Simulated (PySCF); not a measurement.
Sn(CF3)(Me)3, SMILES F[C](F)(F)[Sn]([CH3])([CH3])[CH3] (GFN2-xTB optimised geometry):

```
17

C      1.899    -0.104     0.000
Sn    -0.297    -0.104     0.000
C     -1.197     1.900     0.000
C     -1.196    -1.494     1.444
C     -0.861    -0.974    -2.044
F     -2.190    -0.963    -2.275
F     -0.308    -0.303    -3.075
F     -0.476    -2.257    -2.197
H      2.267     0.493    -0.827
H      2.268     0.312     0.931
H      2.269    -1.118    -0.106
H     -0.774     2.495    -0.802
H     -2.269     1.822    -0.147
H     -1.002     2.391     0.946
H     -0.957    -1.182     2.454
H     -0.811    -2.495     1.280
H     -2.274    -1.507     1.323
```

Computed with PySCF with PBE0/def2-SVP, def2 effective core potentials past Kr.

**Question.** What are the frontier orbital energies and the dipole moment?

**Answer.** HOMO-2 -8.26 eV, HOMO-1 -8.26 eV, HOMO -7.85 eV, LUMO 0.35 eV, LUMO+1 1.09 eV; dipole moment 3.48 D.

On the same geometry PBE/def2-SVP, def2 effective core potentials past Kr in PySCF gives HOMO-2 -6.99 eV, HOMO-1 -6.99 eV, HOMO -6.36 eV, LUMO -0.51 eV, LUMO+1 0.28 eV; dipole moment 3.08 D.
